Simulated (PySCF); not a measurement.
Zn(OMe)(NH2) (CH5NOZn), SMILES C[O][Zn][NH2].

Geometry optimised at PBE0-D3(BJ)/def2-SVP. The structure was generated by enumeration; whether it is a known compound was not checked. Other conformers were not sampled.

Two levels are set side by side: PBE/def2-TZVP (PySCF) and PBE0/def2-TZVP (PySCF). Same geometry, gas phase. Differences are taken from unrounded values.

```
quantity                       PBE
---------------------------  -----
orbital gap (eV)              4.19
highest occupied level (eV)  -5.70
lowest empty level (eV)      -1.52
dipole moment (D)             2.07
mean polarisability (bohr³)   51.7
```

Problem. These are the PBE values. What does PBE0 give? (Estimate from the structure and the level; the computed values follow.)

Solution. 
```tsv
quantity	PBE0	PBE minus PBE0
orbital gap (eV)	6.40	-2.21
highest occupied level (eV)	-7.07	1.37
lowest empty level (eV)	-0.68	-0.84
dipole moment (D)	2.20	-0.13
mean polarisability (bohr³)	47.8	4.0
```

PBE's occupied levels lie high since its potential decays too fast outside the molecule; exact exchange lowers them and widens the gap. Loosely held outer electrons make PBE densities more polarisable. Differences between two approximate levels are no errors against the true value.

Rough cost on one machine, each run with all the roots and properties that it gave: PBE0 against PBE within a factor of 2.
